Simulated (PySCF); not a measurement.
Method: PBE-D3(BJ)/def2-TZVP // B3LYP-D3(BJ)/def2-SVP (PySCF). Isolated molecules, 0 K electronic values unless said otherwise. One relaxed conformer stands for a flexible species; it need not be the lowest. 

Reference species (SMILES): `Bc1ccc2ccccc2n1` (neutral, multiplicity 1).

```json
{
 "HOMO": "-5.80 eV",
 "HOMO–LUMO gap": "2.45 eV"
}
```

Changed species: `Bc1cccc2cccnc12`.

### Question
What does the change do to the HOMO and HOMO–LUMO gap?

### Answer
the HOMO stays essentially unchanged; the HOMO–LUMO gap rises by 0.23 eV, to 2.68 eV.
